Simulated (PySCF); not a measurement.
A series of related molecules.

All values: PBE0/pcSseg-1 (PySCF) at GFN2-xTB geometries, gas phase, one conformer each.

(1) Rank by dipole moment, highest first.
A. `[SiH3:1][CH2:2][S:3][Si@@H:4]([Cl:5])[CH:6]1[CH2:7][CH2:8]1` with Si1–C2–S3–Si4 79°, C2–S3–Si4–Cl5 38°, S3–Si4–C6–C7 99°
B. `[Cl:1][Si@:2]1([CH:3]2[CH2:4][CH2:5]2)[SiH2:6][CH2:7][S:8]1` with Cl1–Si2–C3–C4 179°
C. `[CH3:1][SiH2:2][CH2:3][S:4][Si@@H:5]([Cl:6])[CH:7]1[CH2:8][CH2:9]1` with C1–Si2–C3–S4 55°, Si2–C3–S4–Si5 78°, C3–S4–Si5–Cl6 38°, S4–Si5–C7–C8 105°

(2) Rank by HOMO energy, lowest first.
A. `F[Si@H](SC[SiH3])C1CC1`
B. `[SiH3][SiH2]S[Si@@H](Cl)C1CC1`
C. `Cl[Si@]1(C2CC2)[SiH2]CS1`

(3) Rank by the lowest IAO charge on any atom, highest value first.
A. `Cl[Si@]1(C2CC2)[SiH2]CS1`
B. `[SiH3][SiH2]S[Si@@H](Cl)C1CC1`
C. `C[SiH2]CS[Si@@H](Cl)C1CC1`

## Answers

(1) B (2.66 D), C (1.09 D), A (0.82 D).

(2) B (-7.29 eV), C (-7.05 eV), A (-6.88 eV).

(3) B (-0.433 e), A (-0.603 e), C (-0.718 e).

All values together:

```json
{"SMILES": "[SiH3]CS[Si@@H](Cl)C1CC1", "change": "parent", "formula": "C4H11ClSSi2", "μ (D)": "0.82", "HOMO (eV)": "-6.86", "LUMO (eV)": "-0.20", "lowest IAO charge (e)": "-0.617 (C)", "highest IAO charge (e)": "+0.851 (Si)", "lowest Hirshfeld charge (e)": "-0.162 (C)", "highest Hirshfeld charge (e)": "+0.329 (Si)"}
{"SMILES": "Cl[Si@]1(C2CC2)[SiH2]CS1", "change": "ring closed by a new Si-Si bond", "formula": "C4H9ClSSi2", "μ (D)": "2.66", "HOMO (eV)": "-7.05", "LUMO (eV)": "-0.73", "lowest IAO charge (e)": "-0.603 (C)", "highest IAO charge (e)": "+0.709 (Si)", "lowest Hirshfeld charge (e)": "-0.163 (C)", "highest Hirshfeld charge (e)": "+0.272 (Si)"}
{"SMILES": "F[Si@H](SC[SiH3])C1CC1", "change": "Cl replaced by F", "formula": "C4H11FSSi2", "μ (D)": "0.96", "HOMO (eV)": "-6.88", "LUMO (eV)": "-0.15", "lowest IAO charge (e)": "-0.616 (C)", "highest IAO charge (e)": "+1.119 (Si)", "lowest Hirshfeld charge (e)": "-0.203 (F)", "highest Hirshfeld charge (e)": "+0.399 (Si)"}
{"SMILES": "C[SiH2]CS[Si@@H](Cl)C1CC1", "change": "H on Si replaced by CH3", "formula": "C5H13ClSSi2", "μ (D)": "1.09", "HOMO (eV)": "-6.80", "LUMO (eV)": "-0.06", "lowest IAO charge (e)": "-0.718 (C)", "highest IAO charge (e)": "+0.851 (Si)", "lowest Hirshfeld charge (e)": "-0.214 (C)", "highest Hirshfeld charge (e)": "+0.339 (Si)"}
{"SMILES": "[SiH3][SiH2]S[Si@@H](Cl)C1CC1", "change": "C replaced by Si", "formula": "C3H11ClSSi3", "μ (D)": "0.81", "HOMO (eV)": "-7.29", "LUMO (eV)": "-0.69", "lowest IAO charge (e)": "-0.433 (C)", "highest IAO charge (e)": "+0.859 (Si)", "lowest Hirshfeld charge (e)": "-0.184 (S)", "highest Hirshfeld charge (e)": "+0.333 (Si)"}
```

Conformers: `[SiH3:1][CH2:2][S:3][Si@@H:4]([Cl:5])[CH:6]1[CH2:7][CH2:8]1` with Si1–C2–S3–Si4 79°, C2–S3–Si4–Cl5 38°, S3–Si4–C6–C7 99°; `[Cl:1][Si@:2]1([CH:3]2[CH2:4][CH2:5]2)[SiH2:6][CH2:7][S:8]1` with Cl1–Si2–C3–C4 179°; `[F:1][Si@H:2]([S:3][CH2:4][SiH3:5])[CH:6]1[CH2:7][CH2:8]1` with F1–Si2–S3–C4 37°, Si2–S3–C4–Si5 82°, F1–Si2–C6–C7 -70°; `[CH3:1][SiH2:2][CH2:3][S:4][Si@@H:5]([Cl:6])[CH:7]1[CH2:8][CH2:9]1` with C1–Si2–C3–S4 55°, Si2–C3–S4–Si5 78°, C3–S4–Si5–Cl6 38°, S4–Si5–C7–C8 105°; `[SiH3:1][SiH2:2][S:3][Si@@H:4]([Cl:5])[CH:6]1[CH2:7][CH2:8]1` with Si1–Si2–S3–Si4 -84°, Si2–S3–Si4–Cl5 47°, S3–Si4–C6–C7 125°.

Question: Give the shifts from the parent, `[SiH3]CS[Si@@H](Cl)C1CC1`.

Answer: 
| SMILES | change in μ (D) | change in HOMO (eV) | change in LUMO (eV) |
| --- | --- | --- | --- |
| Cl[Si@]1(C2CC2)[SiH2]CS1 | +1.84 | -0.19 | -0.53 |
| F[Si@H](SC[SiH3])C1CC1 | +0.14 | -0.02 | +0.05 |
| C[SiH2]CS[Si@@H](Cl)C1CC1 | +0.27 | +0.06 | +0.14 |
| [SiH3][SiH2]S[Si@@H](Cl)C1CC1 | -0.01 | -0.43 | -0.49 |

Time and hardware: 5 timed runs behind this (PBE0/pcSseg-1 NMR shielding; inputs of 17 to 22 atoms) needed 48 s to 3.7 min of wall time each (median 1.7 min), on one thread of various Arm Neoverse and Intel Xeon processors. The hosts were shared with other jobs, which can slow a run.
